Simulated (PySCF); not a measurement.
Several structures and their simulated spectra, in scrambled order.

A. SMILES O=P(O)(O)c1ccc(Cl)cc1
B. `C(P(C(F)(F)F)C(F)(F)F)#P`
C. SMILES CC(C)(CF)OCC(F)(F)F
D. SMILES c1ccc2c(c1)nnn2C1CC1

Spectrum 1. $^{13}$C{$^{1}$H} NMR (computed): δ 133.9 (C), 91.1 (CH2), 80.4 (C), 67.9 (CH2), 23.0 (CH3).

Spectrum 2. $^{13}$C{$^{1}$H} NMR (computed): δ 151.2 (C), 141.1 (C), 130.7 (CH), 127.6 (CH), 127.0 (CH), 111.8 (CH), 30.6 (CH), 11.7 (CH2).

Spectrum 3. $^{13}$C{$^{1}$H} NMR (computed): δ 150.5 (C), 136.9 (CH), 134.3 (C), 134.3 (CH).

Spectrum 4. $^{13}$C{$^{1}$H} NMR (computed): δ 171.9 (C), 137.6 (C).

Theory: GFN2-xTB geometry, shielding tensors at PBE0/pcSseg-1 (GIAO), in PySCF 2.14 (no solvent, fast rotation and ring inversion assumed for equivalent nuclei, non-relativistic Hamiltonian, one computed conformer).

Shifts are taken against calculated references (same method and geometry level): $^{13}$C (186.93 ppm) against TMS. Splittings of carbon signals by F and P are missing where no couplings were computed. Shifts are as computed. Against solution values, carbons near 30 ppm lie about +3 ppm off and those near 130 ppm about +5 ppm; carbons on Cl a further +6 ppm. Of 1211 compounds with measured shifts, 218 miss one by over three times the rms of a fit or turn the order of signals round; such compounds aren't used in these exercises. Carbons bonded to Cl come out too deshielded.

Which spectrum belongs to which compound?

Answers

1–C, 2–D, 3–A, 4–B.

- Spectrum 1 (C): 5 $^{13}$C signals; δC 133.9 is a CF3 carbon; δC 91.1 is an sp3 CH2 bonded to F.
- Spectrum 2 (D): 8 $^{13}$C signals; δC 130.7 is an aromatic CH; δC 127.6 is an aromatic CH.
- Spectrum 3 (A): 4 $^{13}$C signals; δC 136.9 is an aromatic CH; δC 134.3 is an aromatic CH.
- Spectrum 4 (B): 2 $^{13}$C signals; δC 137.6 is a CF3 carbon; δC 171.9 is a carbon bonded to 2 P.

Time and hardware: 4 timed runs behind this (PBE0/pcSseg-1 NMR shielding; inputs of 11 to 21 atoms) needed 32 s to 2.2 min of wall time each, on one thread of Arm Neoverse N1 (where recorded). Some hosts were shared, so the times are rough.
